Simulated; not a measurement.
Values are calculated unless marked as measured or tabulated.
Problem. Species: Bk. Configuration: [Rn] 5f9 7s2. Level of theory: Dirac Kohn-Sham, PBEsol, spin-unpolarised, spherical densities, finite nucleus; open shells fill j = l - 1/2 first; Fermi nuclear charge, rms radius 5.82 fm (estimated from 0.836 A^(1/3) + 0.57 fm) (a radial shooting solver on a logarithmic mesh with Libxc functionals).

Spin-orbit splittings of the eigenvalues, e(l+1/2) - e(l-1/2), with zeta = 2 splitting/(2l+1) and mean radii in bohr:

shell  occ.  splitting (eV)  zeta (eV)  <r> j=l-1/2  <r> j=l+1/2
2p        6            4994       3329      0.04177      0.05271
3p        6               ?          ?       0.1271       0.1467
3d       10           229.3      91.72       0.1261       0.1317
4p        6           312.3      208.2       0.2910       0.3289
4d       10           56.34      22.53       0.3234       0.3345
4f       14           15.33      4.380       0.3190       0.3243
5p        6           78.68      52.45       0.6219       0.7024
5d       10           11.70      4.681       0.7745       0.8025
5f        9           1.442     0.4119        1.233        1.293
6p        6           12.08      8.052        1.493        1.771

Estimate the 3p splitting.

Solution. 1166 eV (zeta = 777.6 eV).

Run time: the run behind this took 0.22 s of wall time on one thread (processor not recorded).
